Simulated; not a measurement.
A set of 12 reactions (group exchange), with CCSD(T)/CBS values in kJ/mol:

```tsv
reaction	ΔE
`[NH2][Mg][Br]` + `CC` → `C[CH2][Mg][NH2]` + HBr	243.7
`O[Si](O)(F)N[SiH2]Cl` + `CCl` → `O[Si](O)(F)Cl` + `CN[SiH2]Cl`	-6.3
`OB(O[SiH3])O[SiH3]` + CH₄ → `CB(O[SiH3])O[SiH3]` + H₂O	120.3
`C#[C][AlH][OH]` + `CC` → `C#[C][AlH][CH2]C` + H₂O	153.7
`C[O][Ga]([SH])[O][SiH3]` + `OBOCF` → `OB([SiH3])OCF` + `C[O][Ga]([OH])[SH]`	130.2
`[CH3][AlH][SiH2][SnH3]` + `NCF` → `[CH3][AlH][CH2]F` + `N[SiH2][SnH3]`	-25.8
`O[SiH](O)/C=C\[SiH2]Cl` + `CNC` → `CNC[SiH2]Cl` + `C=C[SiH](O)O`	13.3
`CC(Cl)Br` + `C=[C](F)[InH2]` → `C=[C](F)[InH][CH3]` + `ClCBr`	-11.9
`[F][Al]([F])[Zn][O][SiH3]` + `C=CCN` → `[NH2][Zn][O][SiH3]` + `C=C[CH2][Al]([F])[F]`	-39.9
`[SiH3][As]1C[SiH2]1` + CH₄ → `C[As]1C[SiH2]1` + SiH₄	78.0
`[NH2][AlH][NH2]` + `CCF` → `C[CH2][Al]([NH2])[NH2]` + H–F	-66.1
`NB1O[SiH2]1` + CH₄ → `CB1O[SiH2]1` + NH₃	96.4
```

Computed with an electronic-structure code on PBE0-D4/def2-TZVP structures; ΔE is electronic, products minus reactants. CCSD(T)/CBS is the MP2 limit (def2-TZVPP, def2-QZVPP) plus CCSD(T) − MP2 in def2-TZVPP, frozen cores. This one scheme is used for every species. DFT in def2-TZVPP. B3LYP here is the variant with VWN-RPA as its local correlation; programs differ in this. def2 core potentials past Kr. For As, Br, Ga, In, Mg, Sn outer-core shells are correlated without core-valence functions, which leaves a few kJ/mol of doubt a bond. Scalar relativity is left out up to krypton. One conformer a species, not always the lowest.

Problem. Give the mean, mean absolute and largest difference (level minus CCSD(T)/CBS, kJ/mol) for: PBE-D4, r2SCAN-D4, PBE0-D4, ωB97M-V, r2SCAN, PBE0, B3LYP, HF/def2-TZVPP, SCS-MP2/def2-TZVPP, CCSD/def2-TZVPP, MP2/def2-QZVPP, SCS-MP2/def2-QZVPP, HF/CBS(def2), MP2/CBS(def2). (Estimate.)

Solution. Computed: 
```csv
level,mean,mean absolute,largest
PBE-D4,-0.3,7.6,-23.8
r2SCAN-D4,3.1,6.3,12.3
PBE0-D4,2.1,5.8,16.0
ωB97M-V,1.9,3.7,11.1
r2SCAN,3.3,6.7,14.4
PBE0,2.6,6.4,15.8
B3LYP,5.0,7.4,24.4
HF/def2-TZVPP,14.9,18.0,40.0
SCS-MP2/def2-TZVPP,2.2,4.9,12.1
CCSD/def2-TZVPP,2.5,3.9,8.2
MP2/def2-QZVPP,-1.1,4.8,-15.9
SCS-MP2/def2-QZVPP,1.5,4.6,12.5
HF/CBS(def2),14.6,18.3,40.2
MP2/CBS(def2),-1.5,5.1,-15.5
```

The largest T1 diagnostic in the set is 0.015, for `[F][Al]([F])[Zn][O][SiH3]` (customary mark 0.02).

CCSD(T)/CBS is a level of theory with its own doubt, and the functionals carry their triple-zeta basis error, so these figures describe this set and don't rank the functionals.

Wall times of runs on species here (2 to 15 atoms): PBE-D4/def2-TZVPP single point (44 runs), 0.2 to 7 s each on 2 to 4 threads, plus one NVIDIA H100 GPU for 6 of the runs; B97M-V/def2-TZVPP single point (32 runs), 0.45 to 15 s each on 2 to 4 threads, plus one NVIDIA H100 GPU for one of the runs; MP2/def2-QZVPP single point (32 runs), 4.6 to 34 s each on 2 to 4 threads, plus one NVIDIA H100 GPU for 6 of the runs; PBE0-D4/def2-TZVP vibrational analysis (32 runs), 0.8 s to 3.2 min each on 2 to 4 threads, plus one NVIDIA H100 GPU for one of the runs. They ran on various AMD EPYC, Arm Neoverse and Intel Xeon processors (where recorded). Some hosts and some GPUs were shared with other jobs. The program was a development build.
